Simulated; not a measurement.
The radon ion Rn3+, 83 electrons, occupied as [Hg] 6p3.

Calculated with a radial shooting solver on a logarithmic mesh with Libxc functionals: scalar-relativistic Kohn-Sham, SCAN, spin-polarised, spherical densities, finite nucleus; open shells are filled with parallel spins first (spin-orbit coupling, left out, can overturn this in heavy ions); meta-GGA in the generalised Kohn-Sham scheme; Fermi nuclear charge, rms radius 5.6915 fm.

Energy parts (eV):
total: -640795.68
kinetic: 734330.75
electron-nucleus: -1604669.84
Hartree: 240976.71
exchange-correlation: -11433.30

Orbitals (lengths in bohr, moments of r in powers of bohr):
| orbital | occ. | eigenvalue (eV) | <r^4> | <1/r> |
|---|---|---|---|---|
| 1s up | 1 | -98696.51 | 2.786e-07 | 109.2 |
| 1s down | 1 | -98696.43 | 2.786e-07 | 109.2 |
| 2s up | 1 | -18031.43 | 0.00003933 | 25.73 |
| 2s down | 1 | -18031.38 | 0.00003933 | 25.73 |
| 2p up | 3 | -15295.34 | 0.00003378 | 22.18 |
| 2p down | 3 | -15295.27 | 0.00003378 | 22.18 |
| 3s up | 1 | -4460.622 | 0.001396 | 9.529 |
| 3s down | 1 | -4460.562 | 0.001396 | 9.529 |
| 3p up | 3 | -3683.119 | 0.001598 | 8.511 |
| 3p down | 3 | -3683.048 | 0.001598 | 8.511 |
| 3d up | 5 | -2935.182 | 0.001233 | 7.945 |
| 3d down | 5 | -2935.102 | 0.001233 | 7.945 |
| 4s up | 1 | -1094.834 | 0.02945 | 4.122 |
| 4s down | 1 | -1094.753 | 0.02945 | 4.121 |
| 4p up | 3 | -839.1748 | 0.03993 | 3.683 |
| 4p down | 3 | -839.1046 | 0.03993 | 3.683 |
| 4d up | 5 | -556.8187 | 0.05223 | 3.319 |
| 4d down | 5 | -556.7153 | 0.05221 | 3.319 |
| 4f up | 7 | -250.2933 | 0.07203 | 2.950 |
| 4f down | 7 | -250.1407 | 0.07199 | 2.951 |
| 5s up | 1 | -236.1513 | 0.6224 | 1.784 |
| 5s down | 1 | -236.1208 | 0.6257 | 1.781 |
| 5p up | 3 | -161.6218 | 1.055 | 1.543 |
| 5p down | 3 | -161.7101 | 1.048 | 1.541 |
| 5d up | 5 | -78.2996 | 2.765 | 1.224 |
| 5d down | 5 | -77.9538 | 2.615 | 1.233 |
| 6s up | 1 | -52.8045 | 18.47 | 0.7178 |
| 6s down | 1 | -49.7596 | 17.14 | 0.7359 |
| 6p up | 3 | -36.2737 | 37.64 | 0.5924 |

The highest occupied level is 6p up at -36.274 eV. The electron density at the nucleus is 4.092e+06 e/bohr^3 (large components only). The density falls to 0.001 e/bohr^3 at r = 3.75 bohr. Summed over all electrons, <r^2> = 48.33 bohr^2, which gives a Langevin (diamagnetic) susceptibility term of -38.3 x 10^-6 cm^3/mol. The spin density at the nucleus is -23.99 e/bohr^3 (1s -1.18, 2s 0.48, 3s 2.48, 4s 3.87, 5s 14.96, 6s -44.60). For comparison, the ionisation energy in NIST's Atomic Spectra Database is 37 eV (theoretical). In exact Kohn-Sham theory the highest level is minus the ionisation energy, but local and semilocal functionals leave it too shallow, through self-interaction and a potential that decays too fast; potentials with the right tail come closer.

Empty levels of this run are not shown, since the potential may be unsettled where no density lies.

The run behind this needed 0.35 s (wall time) on one thread (processor not recorded).
